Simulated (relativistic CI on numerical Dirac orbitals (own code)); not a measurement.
Calculated at this level of theory: Dirac-Coulomb-Breit CI, KLI orbitals optimised for each configuration, a model potential for QED, unscaled Slater integrals (own radial code, finite nucleus).

The strongest absorption lines from the ground level of an ion, among the configurations computed and to levels below about 6010 eV (vacuum wavelength in nm, gf): 0.22842 (1.1), 0.22876 (0.73), 0.23038 (1.4), 0.23083 (0.66), 0.23168 (1.8), 0.25074 (1), 0.25145 (0.69), 1.0154 (1.6).

Question: Which ion is it?
A. Bh LXXXII
B. Fl LXXXIX
C. Fm LXXV
D. Fl LXXXVII

Answer: B. Fl LXXXIX has 26 electrons and the ground level 3s2 3p6 3d8 3F_4; the strongest line goes to 3s2 3p5 3d8 4s 3G°_5. The pattern of lines fixes the number of electrons, and along that sequence the line energies rise steadily with the charge (about as its square where n changes within one kind of shell, about linearly where n is kept but much faster in heavy ions where fine structure, which grows about as Z⁴, sets the gap, and irregularly where shells cross), which fixes Z. Configurations outside the model, such as inner-shell arrays, can give stronger lines. At this charge energies of transitions that change n are usually good to better than 1 %, and those within a shell (Δn = 0) to a few per cent.

LS names give the leading component of a level, which can be under half, so a name can repeat, a term be missing and a line seem to break the LS rules.

The run behind this took 1.6 s on one thread (processor not recorded).
